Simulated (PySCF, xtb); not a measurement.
In(H)3(AsH3) (AsH₆In), SMILES [AsH3].[InH3] (of its parts, which are bonded in the computed structure), neutral, multiplicity 1.

xtb with GFN2-xTB at its own geometry gives an orbital gap of 5.47 eV and a dipole moment of 2.87 D.

Coordinates come from a PBE-D3(BJ)/def2-TZVP optimisation. The def2 effective core potentials stand for the cores of In; spin–orbit coupling is left out.

Task: What does r2SCAN/def2-TZVPD (PySCF) give? (Estimate from the structure and the level; the computed values follow.)

Result: gap 5.67 eV (levels -6.79 and -1.12 eV), dipole 3.18 D.
